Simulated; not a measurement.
Input:

```yaml
crystal:
  periodic: [false, false, false]
  atoms:
    - { symbol: Al, position_ang: [0.0, 0.0, 0.0] }
    - { symbol: F, position_ang: [0.0, 0.0, 2.04] }
    - { symbol: F, position_ang: [1.4635, 0.0, -0.845] }
    - { symbol: F, position_ang: [-1.4635, 0.0, -0.845] }
    - { symbol: Cl, position_ang: [0.1058, -2.3986, 0.7978] }
    - { symbol: H, position_ang: [0.053, -1.2022, 1.9224] }
basis:
  gaussian: { orbitals: def2-SVP }
hamiltonian:
  xc: b3lyp
relax:
  f_tol: 0.15
  max_steps: 25
  restrain:
    - { distance: [0, 4], at: 3.43, k: 30.0 }
    - { distance: [5, 1], at: 2.12, k: 30.0 }
    - { distance: [0, 1], at: 1.69, k: 30.0 }
    - { distance: [5, 4], at: 1.37, k: 30.0 }
```

Command:

```bash
$ dft run input.yaml --threads 1 --pin off --max-ram 2048MiB --backend cpu --events-out ev --progress --plain --runs-dir out
```

Hardware: 1 thread of Arm Neoverse V1 (shared host).

Task: Roughly how long does this run take, and how much memory?

Result: 31 s, with a peak of 0.16 GiB, for 8 ionic steps.
